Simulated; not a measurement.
Species: Rf3+. Configuration: [Rn] 5f13.5 7s0.5 7p1 (fractional occupations, a model configuration). All-electron calculation, scalar-relativistic Kohn-Sham, PBE, spin-polarised, spherical densities, point nucleus; open shells are filled with parallel spins first (spin-orbit coupling, left out, can overturn this in heavy ions). Program: a radial shooting solver on a logarithmic mesh with Libxc functionals.

Local quantities along the radius. ELF = 1/(1 + alpha^2) is the electron localisation function; alpha = (tau - tau_W)/tau_unif compares the Pauli kinetic energy density with that of the uniform gas (summed over spins); r v_xc is r times the local exchange-correlation potential of spin up (hartree bohr); -r V(r) is the screened charge that the Kohn-Sham potential of spin up presents (atomic units); s = |grad rho|/(2 (3 pi^2)^(1/3) rho^(4/3)) is the reduced gradient. tau is taken from the large components.

r (bohr)    ELF    alpha   r v_xc  -r V(r)       s
0.001469  0.999  0.02505  -0.2358    102.9  0.8317
0.002007  0.999  0.03403  -0.2755    102.4  0.7587
0.002764  0.997  0.05019  -0.3230    101.8  0.7166
0.003776  0.994  0.08052  -0.3733    101.0  0.7056
0.005199  0.979   0.1474  -0.4241    99.95  0.7231
0.007103  0.916   0.3021  -0.4662    98.59  0.7594
0.009782  0.683   0.6818  -0.4969    96.77  0.7715
0.01347   0.377    1.285  -0.5190    94.42  0.6390
0.0184    0.376    1.290  -0.5802    91.53  0.3775
0.02534   0.635   0.7582  -0.7332    87.86  0.2849
0.03462   0.750   0.5767  -0.8585    83.41  0.3791
0.04768   0.548   0.9090  -0.8924    77.87  0.4783
0.06566   0.354    1.349  -0.9196    71.30  0.2947
0.08971   0.628   0.7702   -1.155    64.05  0.2153
0.1235    0.626   0.7727   -1.242    55.73  0.4007
0.1688    0.327    1.435   -1.172    47.03  0.2914
0.2324    0.653   0.7287   -1.474    38.11  0.2021
0.3201    0.595   0.8256   -1.448    29.63  0.4838
0.4373    0.303    1.516   -1.235    22.25  0.3443
0.6022    0.636   0.7561   -1.479    15.79  0.2844
0.8227    0.519   0.9630   -1.423    10.67  0.4555
1.133     0.494    1.012   -1.308    7.228  0.5397
1.548     0.487    1.026   -1.109    5.330  0.8679
2.131     0.149    2.392  -0.8048    4.304   1.452
2.935     0.268    1.655  -0.7732    3.952   1.138
4.01      0.468    1.067  -0.5962    3.634   2.060
5.522     0.106    2.905  -0.4805    3.483   5.841
7.544     0.002    22.04  -0.2224    3.223   25.14

On this mesh the ELF has minima near r = 0.016, 0.066, 0.17, 0.44, 0.97, 2.5 bohr, which separate the shells, and maxima near 0.035 (0.75), 0.11 (0.70), 0.27 (0.71), 0.60 (0.64), 1.3 (0.52), 3.4 (0.47).

Cost: the calculation behind this took 0.38 s (wall time) on one thread of Arm Neoverse V2. The host was shared with other jobs.
